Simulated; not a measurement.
The numbers below are computed, except where a source is named.
Coulomb parameter of the 6d shell of neutral rutherfordium in the model configuration [Rn] 5f14 6d0.5 7s2 7p1.5, as a second difference U = [E(n + 0.5) + E(n - 0.5) - 2 E(n)] / (0.5)^2 with all orbitals relaxed. "Bare": the charge of the atom changes with n. "Screened": the 7p shell takes up the change at fixed total charge, which measures U(6d,6d) + U(7p,7p) - 2 U(6d,7p). Level of theory: scalar-relativistic Kohn-Sham, PBE, spin-unpolarised, spherical densities, finite nucleus; Fermi nuclear charge, rms radius 5.95 fm (estimated from 0.836 A^(1/3) + 0.57 fm) (a radial shooting solver on a logarithmic mesh with Libxc functionals).

\begin{tabular}{lrr}
case & configuration & E - E(n) (eV) \\ \hline
start & [Rn] 5f14 6d0.5 7s2 7p1.5 & 0.000 \\
bare +0.5 & [Rn] 5f14 6d1 7s2 7p1.5 & -1.721 \\
bare -0.5 & [Rn] 5f14 7s2 7p1.5 & 3.441 \\
screened +0.5 & [Rn] 5f14 6d1 7s2 7p1 & -1.161 \\
screened -0.5 & [Rn] 5f14 7s2 7p2 & 1.467 \\
\end{tabular}

U(bare) = 6.883 eV, U(screened by 7p) = 1.227 eV, against the Slater integral F0(6d,6d) = 10.006 eV with frozen orbitals. The step up makes a negative ion, whose loosely bound charge lowers the bare value.

Time and hardware: 5 timed runs behind this took 0.21 to 0.25 s of wall time each (median 0.23 s), on one thread (processor not recorded).
